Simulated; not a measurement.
Consider the redistribution: `[SiH3]B1CN1` + `FC=[Se]` → `FB1CN1` + `[SiH3]C=[Se]`.

Calculated with an electronic-structure code (gas phase, PBE0-D4/def2-TZVP geometries, no zero-point term in ΔE). CBS: MP2 limit from def2 TZ/QZ plus the TZ coupled-cluster correction, frozen cores. DFT in def2-TZVPP. B3LYP here is the variant with VWN-RPA as its local correlation; programs differ in this. HSE06 is defined as in plane-wave codes. For Se outer-core shells are correlated without core-valence functions, which leaves a few kJ/mol of doubt a bond. Scalar relativity is left out up to krypton.

| level | ΔE (kJ/mol) | difference from CCSD(T)/CBS |
| --- | --- | --- |
| LDA (SPW92) | -137.3 | 30.3 |
| revPBE-D4 | -138.3 | 29.3 |
| BLYP-D4 | -150.0 | 17.6 |
| r2SCAN-D4 | -149.1 | 18.5 |
| B97M-V | -157.3 | 10.3 |
| PBE0-D4 | -149.7 | 17.9 |
| r2SCANh-D4 | -152.9 | 14.7 |
| r2SCAN0-D4 | -158.1 | 9.5 |
| HSE06-D4 | -149.7 | 17.9 |
| BHLYP-D4 | -171.6 | -4.0 |
| CAM-B3LYP-D4 | -160.2 | 7.4 |
| ωB97X-V | -153.4 | 14.2 |
| ωB97M-V | -160.8 | 6.8 |
| B2PLYP | -163.4 | 4.2 |
| PBE-QIDH | -162.9 | 4.7 |
| PBE | -137.3 | 30.3 |
| revPBE | -136.0 | 31.6 |
| BLYP | -147.7 | 19.9 |
| PBE0 | -149.0 | 18.6 |
| B3LYP | -156.7 | 10.9 |
| r2SCANh | -152.9 | 14.7 |
| r2SCAN0 | -158.1 | 9.5 |
| HSE06 | -149.0 | 18.6 |
| BHLYP | -169.6 | -2.0 |
| CAM-B3LYP | -159.5 | 8.1 |
| LC-ωPBE | -151.7 | 15.9 |
| RPA@PBE/def2-TZVPP | -157.0 | 10.6 |
| MP2/def2-SVP | -172.6 | -5.0 |
| CCSD(T)/def2-SVP | -163.6 | 4.0 |
| HF/def2-TZVPP | -181.4 | -13.8 |
| MP2/def2-TZVPP | -173.5 | -5.9 |
| SCS-MP2/def2-TZVPP | -173.1 | -5.5 |
| CCSD/def2-TZVPP | -170.2 | -2.6 |
| CCSD(T)/def2-TZVPP | -165.7 | 1.9 |
| HF/def2-QZVPP | -182.4 | -14.8 |
| MP2/def2-QZVPP | -174.9 | -7.3 |
| SCS-MP2/def2-QZVPP | -175.2 | -7.6 |
| HF/CBS(def2) | -182.5 | -14.9 |
| MP2/CBS(def2) | -175.3 | -7.7 |
| CCSD/CBS(def2) | -172.1 | -4.5 |
| CCSD(T)/CBS | -167.6 | 0 |

Largest T1 diagnostic among the species: 0.016.

At CCSD(T), def2-SVP lies +4.0 kJ/mol from the extrapolated value and def2-TZVPP +1.9 kJ/mol. From BLYP to BHLYP (50 % exact exchange), in def2-TZVPP and without D4, ΔE moves by −21.9 kJ/mol. In def2-TZVPP, CCSD(T) changes the Hartree–Fock value by +15.7 kJ/mol (the triples alone add +4.5 kJ/mol) and MP2 changes it by +7.9 kJ/mol.

CCSD(T)/CBS has its own doubt, a few kJ/mol and more with outer-core shells, so smaller differences from it don't rank the levels.

Wall-clock times of runs on species here (4 to 10 atoms): BLYP-D4/def2-TZVPP single point (4 runs), 1.1 to 2.7 s each; LC-wPBE/def2-TZVPP single point (4 runs), 1.4 to 4.4 s each; CAM-B3LYP-D4/def2-TZVPP single point (4 runs), 1.6 to 6 s each; r2SCAN-D4/def2-TZVPP single point (4 runs), 2.6 to 6 s each; wB97M-V/def2-TZVPP single point (4 runs), 5.5 to 14 s each; PBE0-D4/def2-TZVP vibrational analysis (4 runs), 20 s to 2.4 min each. They ran on 2 threads of various Arm Neoverse and Intel Xeon processors. The hosts were shared, and the program was a development build.
